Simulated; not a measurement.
Q: The mean radii <r> (bohr) of the occupied orbitals of an atom or ion are listed with their occupations. Method: Dirac Kohn-Sham, PBE, spin-unpolarised, spherical densities, finite nucleus; Fermi nuclear charge, rms radius of each element as measured or else 0.836 A^(1/3) + 0.57 fm; computed with a radial shooting solver on a logarithmic mesh with Libxc functionals.

| orbital | occ. | <r> |
|---|---|---|
| 1s1/2 | 2 | 0.008827 |
| 2s1/2 | 2 | 0.03613 |
| 2p1/2 | 2 | 0.02738 |
| 2p3/2 | 4 | 0.04195 |
| 3s1/2 | 2 | 0.09677 |
| 3p1/2 | 2 | 0.08867 |
| 3p3/2 | 4 | 0.1147 |
| 3d3/2 | 4 | 0.09740 |
| 3d5/2 | 6 | 0.1042 |
| 4s1/2 | 2 | 0.2079 |
| 4p1/2 | 2 | 0.2025 |
| 4p3/2 | 4 | 0.2492 |
| 4d3/2 | 4 | 0.2400 |
| 4d5/2 | 6 | 0.2518 |
| 4f5/2 | 6 | 0.2306 |
| 4f7/2 | 8 | 0.2361 |
| 5s1/2 | 2 | 0.4077 |
| 5p1/2 | 2 | 0.4112 |
| 5p3/2 | 4 | 0.4998 |
| 5d3/2 | 4 | 0.5221 |
| 5d5/2 | 6 | 0.5467 |
| 6s1/2 | 2 | 0.8061 |
| 6p1/2 | 2 | 0.8451 |
| 5f5/2 | 6 | 0.6061 |
| 5f7/2 | 8 | 0.6202 |
| 6p3/2 | 4 | 1.056 |
| 6d3/2 | 4 | 1.262 |
| 6d5/2 | 6 | 1.344 |
| 7s1/2 | 2 | 1.808 |
| 7p1/2 | 2 | 2.090 |
| 7p3/2 | 4 | 2.976 |

Name the element and its charge. Open shells, if any, fill j = l - 1/2 first.

A: Z = 118, oganesson, charge 0: Og in [Rn] 5f14 6d10 7s2 7p6. The 1s radius gives Z: for a bare nucleus <r> = (2 gamma + 1)/(2Z) with gamma = sqrt(1 - (Z/c)^2), 0.008546 bohr for Z = 118, and screening makes it slightly larger (0.008827 here). The occupations add up to 118, and the charge is Z minus that.

The run behind this took 0.29 s on one thread (processor not recorded).
